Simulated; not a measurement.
Species: the seaborgium ion Sg4+. Configuration: [Rn] 5f14 6d2 (the NIST ground configuration). Calculated with a radial shooting solver on a logarithmic mesh with Libxc functionals: scalar-relativistic Kohn-Sham, PBE, spin-unpolarised, spherical densities, point nucleus.

Local quantities along the radius. ELF = 1/(1 + alpha^2) is the electron localisation function; alpha = (tau - tau_W)/tau_unif compares the Pauli kinetic energy density with that of the uniform gas; -r V(r) is the screened charge that the Kohn-Sham potential presents (atomic units); s = |grad rho|/(2 (3 pi^2)^(1/3) rho^(4/3)) is the reduced gradient. tau is taken from the large components.

r (bohr),ELF,alpha,-r V(r),s
0.0005527,1.000,0.01227,105.6,1.322
0.0007431,1.000,0.01470,105.4,1.125
0.001007,1.000,0.01820,105.2,0.9720
0.001354,0.999,0.02323,104.9,0.8619
0.001835,0.999,0.03132,104.5,0.7833
0.002487,0.998,0.04501,104.0,0.7355
0.003344,0.995,0.06933,103.3,0.7166
0.004532,0.986,0.1196,102.3,0.7241
0.006093,0.951,0.2277,101.2,0.7531
0.008258,0.808,0.4874,99.60,0.7822
0.0111,0.503,0.9934,97.68,0.7353
0.01505,0.333,1.415,95.17,0.5177
0.02023,0.468,1.066,92.17,0.3087
0.02742,0.709,0.6411,88.37,0.3066
0.03716,0.726,0.6136,83.72,0.4225
0.04996,0.464,1.075,78.30,0.4682
0.0677,0.383,1.270,71.83,0.2473
0.09102,0.659,0.7195,64.74,0.2324
0.1234,0.597,0.8212,56.66,0.4101
0.1659,0.332,1.420,48.28,0.2766
0.2248,0.649,0.7353,39.68,0.2003
0.3022,0.624,0.7769,31.64,0.4601
0.4096,0.290,1.563,24.16,0.3815
0.5551,0.621,0.7806,17.70,0.2486
0.7463,0.558,0.8893,12.42,0.4319
1.011,0.467,1.068,8.635,0.5057
1.36,0.528,0.9452,6.462,0.6760
1.843,0.356,1.346,5.267,1.157
2.478,0.085,3.280,4.705,2.099
3.358,0.010,10.11,4.477,4.564
4.515,0.000,47.50,4.259,14.07
6.119,0.000,608.8,4.074,72.45

On this mesh the ELF has minima near r = 0.015, 0.058, 0.17, 0.41, 1.0 bohr, which separate the shells, and maxima near 0.032 (0.75), 0.11 (0.70), 0.26 (0.71), 0.64 (0.64), 1.4 (0.53).

Cost: the calculation behind this needed 0.28 s (wall time) on one thread of Arm Neoverse N1. The host was shared with other jobs, which can slow a run.
